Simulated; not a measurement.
Task: These are the eigenvalues of the occupied orbitals of an atom or ion with whole-number occupations (hartree). Method: scalar-relativistic Kohn-Sham, LDA (Slater exchange, VWN5 correlation), spin-polarised, spherical densities, finite nucleus; Fermi nuclear charge, rms radius of each element as measured or else 0.836 A^(1/3) + 0.57 fm; computed with a radial shooting solver on a logarithmic mesh with Libxc functionals.

orbital  eigenvalue
1s up     -3697.491
1s down   -3697.469
2s up     -811.7752
2s down   -811.0812
2p up     -717.4261
2p down   -716.8419
3s up     -310.3544
3s down   -309.5487
3p up     -283.0868
3p down   -282.2896
3d up     -260.5324

Which element is it, and in what charge state? The configuration may be excited. Open shells, if any, are filled with parallel spins first.

Result: Z = 85, astatine, charge +64: At64+ in [Ar] 3d3. The list shows which subshells hold electrons but not how many an open one holds; the 1s level, -3697.5 hartree, gives Z - s = 86.0 by -(Z - s)^2/2, which with screening and relativity narrows Z to a few neighbours, and the depths of the outer levels then fix element, charge and occupations together.

The calculation behind this took 0.14 s of wall time on one thread (processor not recorded).
